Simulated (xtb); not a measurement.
CH$_{3}$Cl$_{2}$Si, charge +1, singlet, at a GFN2-xTB geometry (a state made from the parent by changing its charge); GFN2-xTB with ALPB(chcl3) run with xtb.

Input for xtb:
```
$ xtb mol.xyz --gfn 2 --chrg 1 --alpb chcl3 --json

# file mol.xyz
7

C     -2.08200778    -0.48866782     0.01871865
Si    -0.25403364    -0.06381636     0.00098180
Cl     1.08435686    -1.48028020    -0.01201696
Cl     0.29715166     1.80615433    -0.00016767
H     -2.54526617    -0.21905203     0.97103995
H     -2.26109881    -1.55404497    -0.13856457
H     -2.63076215     0.05867264    -0.75139352
```

Output, abridged:

```
   ID    Z sym.   atoms
    1    6 C      1
    2   14 Si     2
    3   17 Cl     3, 4
    4    1 H      5-7

           -------------------------------------------------
          |                Calculation Setup                |
           -------------------------------------------------

           -------------------------------------------------
          |                 G F N 2 - x T B                 |
           -------------------------------------------------

      * Solvation model:               ALPB
        Solvent                        chcl3
        Parameter file                 internal GFN2-xTB/ALPB
        Dielectric constant                4.8100E+00
        Reference state                gsolv [1 M gas/solution]
        Free energy shift                  3.8910E-03 Eh       2.4417E+00 kcal/mol
        Temperature                        2.9815E+02 K
        Density                            1.4900E+00 kg/L
        Solvent mass                       1.1938E+02 g/mol
        Interaction kernel             P16
        Born radius scaling (c1)           1.3274E+00
        Born radii integrator          GBOBC
        Born offset                        0.0000E+00 a0       0.0000E+00 AA
        H-bond correction              false
        Ion screening                  false
        Surface tension                    1.0000E-05 Eh       1.5569E+01 dyn/cm
        Grid points                               230 per atom

          ...................................................
          :                      SETUP                      :
          :.................................................:
          :  # basis functions                  37          :
          :  # atomic orbitals                  34          :
          :  # shells                           14          :
          :  # electrons                        24          :
          :  max. iterations                   250          :
          :  Hamiltonian                  GFN2-xTB          :
          :  restarted?                      false          :
          :  GBSA solvation                   true          :
          :  PC potential                    false          :
          :  electronic temp.          300.0000000     K    :
          :  accuracy                    1.0000000          :
          :  -> integral cutoff          0.2500000E+02      :
          :  -> integral neglect         0.1000000E-07      :
          :  -> SCF convergence          0.1000000E-05 Eh   :
          :  -> wf. convergence          0.1000000E-03 e    :
          :  Broyden damping             0.4000000          :
          :  net charge                          1          :
          :  unpaired electrons                  0          :
          ...................................................

 iter      E             dE          RMSdq      gap      omega  full diag
   1    -14.2270612 -0.142271E+02  0.106E+01    5.43       0.0  T
   2    -14.2779412 -0.508801E-01  0.963E+00    4.26       1.0  T
   3    -14.2834603 -0.551908E-02  0.436E+00    4.85       1.0  T
   4    -14.2740608  0.939954E-02  0.264E+00    3.86       1.0  T
   5    -14.2958939 -0.218331E-01  0.122E+00    4.48       1.0  T
   6    -14.2907030  0.519093E-02  0.113E+00    4.86       1.0  T
   7    -14.2948347 -0.413175E-02  0.882E-01    4.34       1.0  T
   8    -14.2963542 -0.151952E-02  0.674E-02    4.52       1.0  T
   9    -14.2963613 -0.706549E-05  0.286E-02    4.53       1.3  T
  10    -14.2963600  0.130954E-05  0.250E-02    4.53       1.5  T
  11    -14.2963615 -0.150955E-05  0.641E-03    4.53       5.9  T
  12    -14.2963613  0.234500E-06  0.810E-03    4.53       4.7  T
  13    -14.2963616 -0.355656E-06  0.100E-03    4.53      37.7  T
  14    -14.2963616 -0.128959E-08  0.505E-04    4.53      74.8  T
  15    -14.2963616 -0.816017E-09  0.311E-04    4.53     121.6  T

   *** convergence criteria satisfied after 15 iterations ***

         :::::::::::::::::::::::::::::::::::::::::::::::::::::
         ::                     SUMMARY                     ::
         :::::::::::::::::::::::::::::::::::::::::::::::::::::
         :: total energy             -14.208696908777 Eh    ::
         :: total w/o Gsasa/hb       -14.204561418942 Eh    ::
         :: gradient norm              0.008670388620 Eh/a0 ::
         :: HOMO-LUMO gap              4.528709307972 eV    ::
         ::.................................................::
         :: SCC energy               -14.296358400548 Eh    ::
         :: -> isotropic ES            0.118851270853 Eh    ::
         :: -> anisotropic ES         -0.021603157019 Eh    ::
         :: -> anisotropic XC         -0.015192300673 Eh    ::
         :: -> dispersion             -0.004471379304 Eh    ::
         :: -> Gsolv                  -0.074992856053 Eh    ::
         ::    -> Gelec               -0.070857366217 Eh    ::
         ::    -> Gsasa               -0.008026509079 Eh    ::
         ::    -> Ghb                  0.000000000000 Eh    ::
         ::    -> Gshift               0.003891019244 Eh    ::
         :: repulsion energy           0.087661491771 Eh    ::
         :: add. restraining           0.000000000000 Eh    ::
         :: total charge               1.000000000000 e     ::
         :::::::::::::::::::::::::::::::::::::::::::::::::::::

           -------------------------------------------------
          |                Property Printout                |
           -------------------------------------------------

    * Orbital Energies and Occupations

         #    Occupation            Energy/Eh            Energy/eV
      -------------------------------------------------------------
         1        2.0000           -1.1294254             -30.7332
         2        2.0000           -1.1061026             -30.0986
         3        2.0000           -0.7636993             -20.7813
         4        2.0000           -0.6225100             -16.9394
         5        2.0000           -0.5562553             -15.1365
         6        2.0000           -0.5419278             -14.7466
         7        2.0000           -0.5313604             -14.4591
         8        2.0000           -0.5193808             -14.1331
         9        2.0000           -0.5186433             -14.1130
        10        2.0000           -0.5130169             -13.9599
        11        2.0000           -0.5058238             -13.7642
        12        2.0000           -0.4984512             -13.5635 (HOMO)
        13                         -0.3320242              -9.0348 (LUMO)
        14                         -0.2604158              -7.0863
        15                         -0.2111778              -5.7464
        16                         -0.1799235              -4.8960
        17                         -0.1177159              -3.2032
        18                         -0.0946681              -2.5760
        19                         -0.0627736              -1.7082
        20                         -0.0613889              -1.6705
        21                         -0.0569053              -1.5485
        22                         -0.0568013              -1.5456
        23                         -0.0549256              -1.4946
       ...                                ...                  ...
        34                          0.8828001              24.0222
      -------------------------------------------------------------
                  HL-Gap            0.1664270 Eh            4.5287 eV
             Fermi-level           -0.4152377 Eh          -11.2992 eV

     #   Z          covCN         q      C6AA      α(0)
     1   6 C        3.651    -0.211    25.054     7.190
     2  14 Si       2.489     0.573   172.460    28.754
     3  17 Cl       0.807     0.064    97.182    15.081
     4  17 Cl       0.807     0.061    97.286    15.089
     5   1 H        0.924     0.172     1.254     1.751
     6   1 H        0.924     0.169     1.269     1.762
     7   1 H        0.924     0.171     1.257     1.753

 Mol. C6AA /au·bohr⁶  :       1659.694883
 Mol. C8AA /au·bohr⁸  :      74791.438982
 Mol. α(0) /au        :         71.378354

Wiberg/Mayer (AO) data.
largest (>0.10) Wiberg bond orders for each atom

 ---------------------------------------------------------------------------
     #   Z sym  total        # sym  WBO       # sym  WBO       # sym  WBO
 ---------------------------------------------------------------------------
     1   6 C    3.961 --     2 Si   1.062     6 H    0.920     7 H    0.912
                             5 H    0.909
     2  14 Si   4.105 --     3 Cl   1.450     4 Cl   1.445     1 C    1.062
     3  17 Cl   1.631 --     2 Si   1.450
     4  17 Cl   1.627 --     2 Si   1.445
     5   1 H    0.970 --     1 C    0.909
     6   1 H    0.971 --     1 C    0.920
     7   1 H    0.971 --     1 C    0.912
 ---------------------------------------------------------------------------

Topologies differ in total number of bonds
Writing topology from bond orders to xtbtopo.mol

molecular dipole:
                 x           y           z       tot (Debye)
 q only:       -1.680      -0.396       0.020
   full:       -0.883      -0.208       0.015       2.307
molecular quadrupole (traceless):
                xx          xy          yy          xz          yz          zz
 q only:        6.718       2.078      -2.161      -0.138      -0.025      -4.557
  q+dip:        5.896       0.931       1.222      -0.173      -0.009      -7.117
   full:        3.984       0.706       0.300      -0.132      -0.013      -4.284

           -------------------------------------------------
          | TOTAL ENERGY              -14.208696908777 Eh   |
          | GRADIENT NORM               0.008670388620 Eh/α |
          | HOMO-LUMO GAP               4.528709307972 eV   |
           -------------------------------------------------

normal termination of xtb
```
